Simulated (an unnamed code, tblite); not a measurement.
Compound nanocrystal family: gap (eV) at several levels, gas phase, relaxed structures; the unnamed code, xTB through tblite. Core potentials for In, Sb in the def2 sets, no spin–orbit coupling. Levels of anions in sets without diffuse functions are rough. The structures are stationary points that may keep the symmetry of their start.

```tsv
species	state	geometry	GFN1-xTB	PBE-D4/def2-SVP	PBE-D4/def2-TZVP	r2SCAN-D4/def2-TZVP	PBE0-D4/def2-SVP	PBE0-D4/def2-TZVP
Ga6Sb5H18⁻, cut from wurtzite	singlet	PBE-D4/def2-SVP	3.59	3.76	3.70	4.04	5.33	5.25
Be13O13, cut from zinc blende, rearranged, bare	singlet	PBE-D4/def2-SVP	2.86	2.86	2.70	3.38	5.16	4.93
Zn3O3H12, cut from wurtzite	singlet	PBE-D4/def2-SVP	5.48	5.05	4.58	5.37	7.22	6.54
C6H16Si4, cut from zinc blende	singlet	PBE-D4/def2-SVP	6.27	6.31	6.05	6.75	8.35	8.05
Al6As7H20⁺, cut from zinc blende	singlet	PBE-D4/def2-SVP	3.37	3.68	3.63	4.01	5.47	5.41
In10As11H28⁺, cut from wurtzite	singlet	PBE-D4/def2-SVP	2.51	3.04	3.01	3.39	4.64	4.60
C4H16Si6, cut from zinc blende	singlet	PBE-D4/def2-SVP	5.59	6.19	5.95	6.53	8.21	7.95
```

The unnamed code was a development build.
